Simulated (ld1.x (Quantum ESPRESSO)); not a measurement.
**Building the PAW potential for Ti (Z = 22) (PBE, scalar-relativistic).**

| Quantity | Value |
| --- | --- |
| Element | Ti |
| Generator | ld1.x (Quantum ESPRESSO) 7.5 |
| Type | PAW |
| Functional | PBE |
| Relativity | scalar-relativistic |
| Frozen core | [Ar] |
| Valence charge | 4 |
| Reference configuration | 3d2 4s1 4p0 (charge +1) |
| Partial waves | 4s (bound): rcut 1.50, rcutus 1.95 bohr; 4s channel at 2.55 Ry: rcut 1.50, rcutus 1.95 bohr; 4p (bound, empty): rcut 2.25, rcutus 3.00 bohr; 4p channel at 1.15 Ry: rcut 2.25, rcutus 3.00 bohr; 3d (bound): rcut 1.35, rcutus 1.80 bohr; 3d channel at 3.3 Ry: rcut 1.35, rcutus 1.80 bohr; 4f channel at 0.05 Ry: rcut 1.60, rcutus 2.25 bohr |
| Local potential | all-electron potential smoothed inside 1.75 bohr (lloc = -2) |
| Core correction | Bessel-smoothed model core inside 1.60 bohr |
| Augmentation charge | GAUSS, radius 1.20 bohr |

All-electron outer shells of the reference configuration (PBE, scalar-relativistic, ld1.x):

```csv
shell,level (eV),outermost node (bohr),outermost maximum (bohr)
3p,-46.15,0.37,0.90
3d,-11.37,–,0.98
4s,-10.35,1.24,2.74
4p,-6.61,1.37,3.35
```

Q: Does this generation succeed?

A: No. ld1.x (Quantum ESPRESSO) 7.5 stopped with "run_pseudo: Errors in PS-KS equation": the pseudo-atom solver did not find the valence states with the expected number of nodes, which is the usual sign of a ghost state. Before that it printed "Warning: n=1, l=0 expected 0 nodes, found 1".

Cost: the calculation behind this lasted 1.7 s of wall time on one thread (processor not recorded).
